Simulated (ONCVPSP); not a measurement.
Building the ONCV potential for La (LDA (Perdew-Wang 92), scalar-relativistic).

ONCVPSP 4.0.1 input, shortened (lines: element, Z, core and valence counts, functional; n l f; lmax; l rc ep ncon nbas qcut; lloc lpopt rc5 dvloc0; l nproj debl; icmod fcfact rcfact), LDA (Perdew-Wang 92), scalar-relativistic:

```
  La 57.00    9    4  -001012      upf
    1    0    2.00
    2    0    2.00
    2    1    6.00
    3    0    2.00
    3    1    6.00
    3    2   10.00
    4    0    2.00
    4    1    6.00
    4    2   10.00
    5    0    2.00
    5    1    6.00
    5    2    1.50
    6    0    1.50
    3
    0    2.20    0.00    4    9    4.20
    1    2.00    0.00    4    7    3.60
    2    3.65    0.00    4    8    4.40
    3    2.85    0.32    3    5    4.30
    4    5    1.50   -1.00
    0    2    3.00
    1    2    2.80
    2    3    2.20
    3    2    3.70
    1    0.20    0.00
```

All-electron outer shells of the reference configuration (LDA (PZ), scalar-relativistic, ld1.x):

```
shell  level (eV)  outermost node (bohr)  outermost maximum (bohr)
   5s      -38.25                   0.77                      1.41
   5p      -21.72                   0.83                      1.58
   6s       -3.55                   1.87                      3.84
   5d       -2.72                   0.95                      2.27
```

Question: Is a potential produced?

Answer: No. ONCVPSP 4.0.1 stopped with "test_data: must have ncon+3 <= nbas <= ncon+5, l= 3": the input breaks a rule of the program on the basis size: nbas must lie between ncon + 3 and ncon + 5.

Time and hardware: the ONCVPSP run behind this lasted 0.01 s of wall time on one thread (processor not recorded).
